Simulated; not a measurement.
Reactions of BH₅SSi, SMILES `[SiH3]BS`.

Computed with an electronic-structure code on PBE0-D4/def2-TZVP structures; ΔE is electronic, products minus reactants. CCSD(T)/CBS adds triple-zeta CCSD(T) − MP2 to the extrapolated MP2 energy (def2 sets, frozen cores). This one scheme is used for every species. Functionals use def2-TZVPP. B3LYP here is the variant with VWN-RPA as its local correlation; programs differ in this. def2 core potentials past Kr. For Sn outer-core shells are correlated without core-valence functions, which leaves a few kJ/mol of doubt a bond. One conformer a species, not always the lowest.

```json
{"reaction": "`[SiH3]BS` + `N[SiH2]S` → `N[SiH2]S[SiH3]` + `BS`", "CCSD(T)/CBS(def2) (kcal/mol)": "-18.2"}
{"reaction": "`[SiH3]BS` + `BF` → `FBB[SiH3]` + H₂S", "CCSD(T)/CBS(def2) (kcal/mol)": "?"}
{"reaction": "`[SiH3]BS` → `BS` + `[SiH2]`", "CCSD(T)/CBS(def2) (kcal/mol)": "?"}
{"reaction": "`[SiH3]BS` + CH₃OH → `COBS` + SiH₄", "CCSD(T)/CBS(def2) (kcal/mol)": "-32.8"}
{"reaction": "`[SiH3]BS` + `[NH2][Al]([OH])[F]` → `[NH2][Al]([F])[O][SiH3]` + `BS`", "CCSD(T)/CBS(def2) (kcal/mol)": "-29.7"}
{"reaction": "`[SiH3]BS` + `N=C=CN` → `N=C=CNB[SiH3]` + H₂S", "CCSD(T)/CBS(def2) (kcal/mol)": "-13.2"}
{"reaction": "`[SiH3]BS` + `[AlH2][SH]` → `[AlH2][S]BS` + SiH₄", "CCSD(T)/CBS(def2) (kcal/mol)": "-16.9"}
{"reaction": "`[SiH3]BS` + silanol → `[SiH3]BO[SiH3]` + H₂S", "CCSD(T)/CBS(def2) (kcal/mol)": "-6.9"}
{"reaction": "`[SiH3]BS` + `N[CH2][SnH3]` → `N[CH]([SiH3])[SnH3]` + `BS`", "CCSD(T)/CBS(def2) (kcal/mol)": "-1.8"}
{"reaction": "`[SiH3]BS` + `OCS` → `[SiH3]BOCS` + H₂S", "CCSD(T)/CBS(def2) (kcal/mol)": "?"}
```

Fill in the missing values. (Estimate.)

The program gave: `[SiH3]BS` + `BF` → `FBB[SiH3]` + H₂S: +28.6 kcal/mol; `[SiH3]BS` → `BS` + `[SiH2]`: +53.5 kcal/mol; `[SiH3]BS` + `OCS` → `[SiH3]BOCS` + H₂S: -10.8 kcal/mol.

Largest T1 diagnostic: 0.016, for `N=C=CNB[SiH3]`.

Wall times of runs on species here (3 to 13 atoms): PBE0-D4/def2-TZVPP single point (23 runs), 0.25 to 4.4 s each; PBE0-D4/def2-TZVP relaxation (23 runs), 0.6 s to 2 min each; CCSD(T)/def2-TZVPP single point (23 runs), 0.3 s to 17 min each; PBE0-D4/def2-TZVP vibrational analysis (20 runs), 0.9 s to 3.7 min each. They ran on 2 to 4 threads of various AMD EPYC, Arm Neoverse and Intel Xeon processors (where recorded). Some hosts were shared, so the times are rough. The program was a development build.
